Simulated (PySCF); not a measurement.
Al2(mu-H)2(H)4 (Al2H6), SMILES [AlH3].[AlH3] (of the two monomers; the molecule is their bridged dimer), neutral, multiplicity 1.

Geometry: B3LYP-D3(BJ)/def2-TZVP. The isomer is the one that the SMILES or the coordinates give; other isomers of the formula were not compared.

Level of theory: B3LYP-D3(BJ)/def2-TZVP (PySCF 2.14.0).

Frequencies are harmonic and unscaled.

Computed vibrational spectrum:
```
mode  ν (cm⁻¹)  IR (km/mol)  Raman (Å⁴/amu)  depolarisation  moving atoms (share of kinetic energy)
----  --------  -----------  --------------  --------------  --------------------------------------
1          217         14.8             0.0               –                                 H 100 %
2          375          0.0            13.8            0.16                          Al 91 %, H 9 %
3          420          0.0             0.0               –                                 H 100 %
4          473          0.0             6.0            0.75                         H 85 %, Al 15 %
5          484          0.0             1.1            0.75                         H 84 %, Al 16 %
6          632        257.5             0.0               –                                  H 95 %
7          717        622.6             0.0               –                                  H 94 %
8          755          0.0            16.9            0.75                                 H 100 %
9          758          0.0            14.5            0.75                                  H 93 %
10         854        200.6             0.0               –                                  H 96 %
11        1289        322.8             0.0               –                                  H 95 %
12        1401          0.0             7.5            0.75                                  H 99 %
13        1480       1053.1             0.0               –                                  H 97 %
14        1535          0.0            69.0            0.07                                 H 100 %
15        1959        129.4             0.0               –                                  H 99 %
16        1965          0.0           548.2            0.07                                  H 99 %
17        1974          0.0           141.6            0.75                                  H 95 %
18        1982        400.7             0.0               –                                  H 94 %
```
